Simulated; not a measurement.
# Nudged elastic band run: BClFH3OS

input.yaml

```yaml
crystal:
  periodic: [false, false, false]
  atoms:
    - { symbol: B, position_ang: [-0.018512, -0.551111, 0.073025] }
    - { symbol: Cl, position_ang: [-0.50098, -1.376737, 1.570296] }
    - { symbol: F, position_ang: [1.226837, -0.171257, -0.047074] }
    - { symbol: O, position_ang: [-0.860443, -0.356764, -0.934007] }
    - { symbol: H, position_ang: [-1.750598, -0.63563, -0.786699] }
    - { symbol: S, position_ang: [-0.258355, 2.742623, 1.494982] }
    - { symbol: H, position_ang: [0.912958, 2.753838, 0.854669] }
    - { symbol: H, position_ang: [0.249993, 2.22514, 2.616508] }
basis:
  gaussian: { orbitals: def2-SVP }
hamiltonian:
  xc: hf
neb:
  order_check: false
  images: 9
  f_tol: 0.05
  max_iterations: 60
  final_atoms:
    - { symbol: B, position_ang: [-0.06278468, 0.66383852, -0.28960483] }
    - { symbol: Cl, position_ang: [-0.33243516, -0.6821183, 3.24642022] }
    - { symbol: F, position_ang: [1.09230773, 0.10015728, -0.59414538] }
    - { symbol: O, position_ang: [-1.21639148, 0.07414766, -0.60018325] }
    - { symbol: H, position_ang: [-1.13310458, -0.77359206, -1.01259261] }
    - { symbol: S, position_ang: [-0.09603532, 2.28032726, 0.5638553] }
    - { symbol: H, position_ang: [1.2261589, 2.43789663, 0.64995598] }
    - { symbol: H, position_ang: [-0.4768154, 0.529445, 2.87799457] }
  initial_path:
    images:
      - { positions_ang: [[-0.018512, -0.551111, 0.073025], [-0.50098, -1.376737, 1.570296], [1.226837, -0.171257, -0.047074], [-0.860443, -0.356764, -0.934007], [-1.750598, -0.63563, -0.786699], [-0.258355, 2.742623, 1.494982], [0.912958, 2.753838, 0.854669], [0.249993, 2.22514, 2.616508]] }
      - { positions_ang: [[-0.00311375, -0.44579154, 0.06645289], [-0.44701911, -1.09064027, 1.70217724], [1.23698042, -0.15335473, -0.1301964], [-0.90014895, -0.2880729, -0.91113615], [-1.72450145, -0.67582887, -0.76016126], [-0.17950421, 2.60826227, 1.33049904], [0.83359234, 2.6308786, 1.08736422], [0.18461471, 2.04464944, 2.45670043]] }
      - { positions_ang: [[0.0122845, -0.34047207, 0.05988079], [-0.39305822, -0.80454355, 1.83405848], [1.24712384, -0.13545246, -0.21331881], [-0.93985491, -0.21938181, -0.8882653], [-1.69840489, -0.71602774, -0.73362353], [-0.10065341, 2.47390155, 1.16601607], [0.75422668, 2.5079192, 1.32005944], [0.11923642, 1.86415888, 2.29689286]] }
      - { positions_ang: [[0.02768274, -0.23515261, 0.05330868], [-0.33909733, -0.51844682, 1.96593972], [1.25726725, -0.11755019, -0.29644121], [-0.97956086, -0.15069071, -0.86539445], [-1.67230834, -0.75622661, -0.70708579], [-0.02180262, 2.33954082, 1.00153311], [0.67486103, 2.3849598, 1.55275466], [0.05385813, 1.68366831, 2.1370853]] }
      - { positions_ang: [[0.04308099, -0.12983315, 0.04673658], [-0.28513645, -0.2323501, 2.09782095], [1.26741067, -0.09964791, -0.37956362], [-1.01926682, -0.08199962, -0.8425236], [-1.64621179, -0.79642548, -0.68054806], [0.05704817, 2.2051801, 0.83705014], [0.59549537, 2.2620004, 1.78544988], [-0.01152015, 1.50317775, 1.97727773]] }
      - { positions_ang: [[0.05847924, -0.02451368, 0.04016447], [-0.23117556, 0.05374663, 2.22970219], [1.27755409, -0.08174564, -0.46268602], [-1.05897277, -0.01330852, -0.81965275], [-1.62011523, -0.83662435, -0.65401032], [0.13589897, 2.07081937, 0.67256718], [0.51612971, 2.139041, 2.0181451], [-0.07689844, 1.32268719, 1.81747016]] }
      - { positions_ang: [[0.03422645, 0.11315676, -0.02578939], [-0.25142748, -0.09342635, 2.4330458], [1.24050482, -0.04536506, -0.4889779], [-1.09045651, 0.00418272, -0.77575885], [-1.5227131, -0.82401789, -0.72572678], [0.08951211, 2.11272095, 0.6508248], [0.65813555, 2.19881213, 1.74450727], [-0.15688183, 1.16403875, 2.02957504]] }
      - { positions_ang: [[0.00997367, 0.2508272, -0.09174325], [-0.2716794, -0.24059934, 2.6363894], [1.20345554, -0.00898447, -0.51526977], [-1.12194025, 0.02167395, -0.73186495], [-1.42531097, -0.81141143, -0.79744324], [0.04312525, 2.15462252, 0.62908243], [0.80014138, 2.25858325, 1.47086945], [-0.23686522, 1.00539032, 2.24167993]] }
      - { positions_ang: [[-0.01427911, 0.38849764, -0.15769711], [-0.29193132, -0.38777232, 2.83973301], [1.16640627, 0.02739611, -0.54156164], [-1.153424, 0.03916519, -0.68797105], [-1.32790884, -0.79880497, -0.86915969], [-0.00326161, 2.1965241, 0.60734005], [0.94214722, 2.31835438, 1.19723163], [-0.31684862, 0.84674188, 2.45378481]] }
      - { positions_ang: [[-0.0385319, 0.52616808, -0.22365097], [-0.31218324, -0.53494531, 3.04307661], [1.129357, 0.0637767, -0.56785351], [-1.18490774, 0.05665643, -0.64407715], [-1.23050671, -0.78619851, -0.94087615], [-0.04964846, 2.23842568, 0.58559768], [1.08415306, 2.3781255, 0.9235938], [-0.39683201, 0.68809344, 2.66588969]] }
      - { positions_ang: [[-0.06278468, 0.66383852, -0.28960483], [-0.33243516, -0.6821183, 3.24642022], [1.09230773, 0.10015728, -0.59414538], [-1.21639148, 0.07414766, -0.60018325], [-1.13310458, -0.77359206, -1.01259261], [-0.09603532, 2.28032726, 0.5638553], [1.2261589, 2.43789663, 0.64995598], [-0.4768154, 0.529445, 2.87799457]] }
```

Launched with:

```bash
$ dft run input.yaml --threads 1 --pin off --max-ram 2048MiB --backend cpu --events-out ev --progress --plain --runs-dir out
```

Output, in part (warnings, iteration lines, the closing report on the highest movable image, with atoms numbered from 0):

```
NEB end point (image 0): max|allowed force component| = 2.933e-2 eV/Å (the criterion of neb.relax_end_points is 1.000e-2)
NEB end point (image 10): max|allowed force component| = 9.766e-3 eV/Å (the criterion of neb.relax_end_points is 1.000e-2)
NEB iter   1: max|band force component| = 5.016e1 eV/Å  barrier→ = 9.6744 eV  barrier← = 9.3556 eV  Δτ_max = 0.1986 Å  (392 SCF iters)
NEB iter   2: max|band force component| = 9.716e0 eV/Å  barrier→ = 4.0415 eV  barrier← = 3.7227 eV  Δτ_max = 0.2000 Å  (373 SCF iters)
NEB iter   3: max|band force component| = 5.426e0 eV/Å  barrier→ = 3.1776 eV  barrier← = 2.8588 eV  Δτ_max = 0.2000 Å  (346 SCF iters)
NEB iter   4: max|band force component| = 3.811e0 eV/Å  barrier→ = 2.6765 eV  barrier← = 2.3577 eV  Δτ_max = 0.2000 Å  (327 SCF iters)
NEB iter   5: max|band force component| = 2.058e0 eV/Å  barrier→ = 2.2911 eV  barrier← = 1.9723 eV  Δτ_max = 0.1982 Å  (315 SCF iters)
NEB iter   6: max|band force component| = 1.771e0 eV/Å  barrier→ = 2.3708 eV  barrier← = 2.0520 eV  Δτ_max = 0.2000 Å  (317 SCF iters)
NEB iter   7: max|band force component| = 1.992e0 eV/Å  barrier→ = 2.5973 eV  barrier← = 2.2785 eV  Δτ_max = 0.1000 Å  (323 SCF iters)
NEB iter   8: max|band force component| = 1.475e0 eV/Å  barrier→ = 2.4799 eV  barrier← = 2.1610 eV  Δτ_max = 0.1011 Å  (332 SCF iters)
NEB iter   9: max|band force component| = 2.237e0 eV/Å  barrier→ = 2.3067 eV  barrier← = 1.9878 eV  Δτ_max = 0.0501 Å  (331 SCF iters)
NEB iter  10: max|band force component| = 7.650e-1 eV/Å  barrier→ = 2.2112 eV  barrier← = 1.8924 eV  Δτ_max = 0.1005 Å  (333 SCF iters)
NEB iter  11: max|band force component| = 9.138e-1 eV/Å  barrier→ = 2.0950 eV  barrier← = 1.7762 eV  Δτ_max = 0.0501 Å  (330 SCF iters)
NEB iter  12: max|band force component| = 8.112e-1 eV/Å  barrier→ = 2.0972 eV  barrier← = 1.7784 eV  Δτ_max = 0.0501 Å  (331 SCF iters)
NEB iter  13: max|band force component| = 5.036e-1 eV/Å  barrier→ = 2.0951 eV  barrier← = 1.7762 eV  CI = image 6  Δτ_max = 0.0502 Å  (331 SCF iters)
NEB iter  14: max|band force component| = 4.887e-1 eV/Å  barrier→ = 2.1158 eV  barrier← = 1.7970 eV  CI = image 6  Δτ_max = 0.0502 Å  (333 SCF iters)
NEB iter  15: max|band force component| = 2.896e-1 eV/Å  barrier→ = 2.1013 eV  barrier← = 1.7824 eV  CI = image 6  Δτ_max = 0.0501 Å  (332 SCF iters)
NEB iter  16: max|band force component| = 2.472e-1 eV/Å  barrier→ = 2.0853 eV  barrier← = 1.7664 eV  CI = image 6  Δτ_max = 0.0501 Å  (335 SCF iters)
NEB iter  17: max|band force component| = 2.823e-1 eV/Å  barrier→ = 2.0746 eV  barrier← = 1.7558 eV  CI = image 6  Δτ_max = 0.0250 Å  (334 SCF iters)
NEB iter  18: max|band force component| = 4.489e-1 eV/Å  barrier→ = 2.0687 eV  barrier← = 1.7498 eV  CI = image 6  Δτ_max = 0.0125 Å  (335 SCF iters)
NEB iter  19: max|band force component| = 2.075e-1 eV/Å  barrier→ = 2.0660 eV  barrier← = 1.7471 eV  CI = image 6  Δτ_max = 0.0250 Å  (340 SCF iters)
NEB iter  20: max|band force component| = 1.914e-1 eV/Å  barrier→ = 2.0607 eV  barrier← = 1.7419 eV  CI = image 6  Δτ_max = 0.0500 Å  (337 SCF iters)
NEB iter  21: max|band force component| = 1.581e-1 eV/Å  barrier→ = 2.0512 eV  barrier← = 1.7324 eV  CI = image 6  Δτ_max = 0.0499 Å  (336 SCF iters)
NEB iter  22: max|band force component| = 1.444e-1 eV/Å  barrier→ = 2.0433 eV  barrier← = 1.7244 eV  CI = image 6  Δτ_max = 0.0499 Å  (336 SCF iters)
NEB iter  23: max|band force component| = 1.072e-1 eV/Å  barrier→ = 2.0372 eV  barrier← = 1.7184 eV  CI = image 6  Δτ_max = 0.0500 Å  (336 SCF iters)
NEB iter  24: max|band force component| = 9.660e-2 eV/Å  barrier→ = 2.0332 eV  barrier← = 1.7144 eV  CI = image 6  Δτ_max = 0.0499 Å  (337 SCF iters)
NEB iter  25: max|band force component| = 8.148e-2 eV/Å  barrier→ = 2.0315 eV  barrier← = 1.7127 eV  CI = image 6  Δτ_max = 0.0499 Å  (334 SCF iters)
NEB iter  26: max|band force component| = 7.379e-2 eV/Å  barrier→ = 2.0315 eV  barrier← = 1.7126 eV  CI = image 6  Δτ_max = 0.0498 Å  (337 SCF iters)
NEB iter  27: max|band force component| = 5.894e-1 eV/Å  barrier→ = 2.0314 eV  barrier← = 1.7126 eV  CI = image 6  Δτ_max = 0.0250 Å  (338 SCF iters)
NEB iter  28: max|band force component| = 1.626e-1 eV/Å  barrier→ = 2.0314 eV  barrier← = 1.7126 eV  CI = image 6  Δτ_max = 0.0500 Å  (340 SCF iters)
NEB iter  29: max|band force component| = 5.548e-1 eV/Å  barrier→ = 2.0314 eV  barrier← = 1.7126 eV  CI = image 6  Δτ_max = 0.0250 Å  (336 SCF iters)
NEB iter  30: max|band force component| = 1.996e-1 eV/Å  barrier→ = 2.0314 eV  barrier← = 1.7125 eV  CI = image 6  Δτ_max = 0.0497 Å  (338 SCF iters)
NEB iter  31: max|band force component| = 2.683e-1 eV/Å  barrier→ = 2.0314 eV  barrier← = 1.7125 eV  CI = image 6  Δτ_max = 0.0250 Å  (339 SCF iters)
NEB iter  32: max|band force component| = 4.946e-2 eV/Å  barrier→ = 2.0314 eV  barrier← = 1.7125 eV  CI = image 6  Δτ_max = 0.0000 Å  (872 SCF iters)
Total energy: -28774.19260242 eV, -1057.4320742905 hartree
Atom 0 at    -0.052908     0.350105     0.114837 Å, force    -0.000736     0.001121     0.000107 eV/Å
Atom 1 at    -0.389530    -0.501399     2.296926 Å, force     0.000012    -0.000199     0.000296 eV/Å
Atom 2 at     1.158236    -0.081038    -0.165456 Å, force     0.000256    -0.000169    -0.000338 eV/Å
Atom 3 at    -1.151927     0.051010    -0.580514 Å, force     0.001966    -0.001263     0.000177 eV/Å
Atom 4 at    -1.194282    -0.840691    -0.896630 Å, force    -0.001308     0.000494    -0.000241 eV/Å
Atom 5 at    -0.136625     2.158380     0.891868 Å, force    -0.000150    -0.000384     0.000330 eV/Å
Atom 6 at     1.166659     2.296443     1.154920 Å, force     0.000016    -0.000012     0.000023 eV/Å
Atom 7 at    -0.398723     1.197292     2.025749 Å, force    -0.000056     0.000413    -0.000354 eV/Å
Dipole moment:     0.142580     0.514066    -0.397753 e Å
```

The forces met the threshold. A vibrational analysis at the climbing image gives one clearly imaginary mode, 1201i cm⁻¹: a first-order saddle point. The orbitals stay closed-shell, which can raise the energy where a bond breaks towards radicals; this wasn't checked here.

Final band (atoms are numbered from 1 in the order of the input):

| image | path coordinate (Å) | energy (eV) | B1–Cl2 (Å) | S6–H8 (Å) | B1–S6 (Å) |
| --- | --- | --- | --- | --- | --- |
| 0 | 0.00 | 0.00 | 1.78 | 1.34 | 3.60 |
| 1 | 0.51 | 0.00 | 1.78 | 1.33 | 3.59 |
| 2 | 1.03 | 0.03 | 1.78 | 1.33 | 3.38 |
| 3 | 1.54 | 0.29 | 1.79 | 1.33 | 3.00 |
| 4 | 2.05 | 0.70 | 1.81 | 1.33 | 2.65 |
| 5 | 2.57 | 1.25 | 1.95 | 1.35 | 2.17 |
| 6 | 3.08 | 2.03 | 2.37 | 1.51 | 1.97 |
| 7 | 3.55 | 1.03 | 2.67 | 1.99 | 1.88 |
| 8 | 4.02 | 0.47 | 3.09 | 2.42 | 1.84 |
| 9 | 4.48 | 0.34 | 3.45 | 2.74 | 1.83 |
| 10 | 4.95 | 0.32 | 3.79 | 2.93 | 1.83 |

The run took 5.3 min on 1 thread of Intel(R) Xeon(R) 6975P-C (Granite Rapids), with other jobs on the host, peak memory 0.22 GiB.
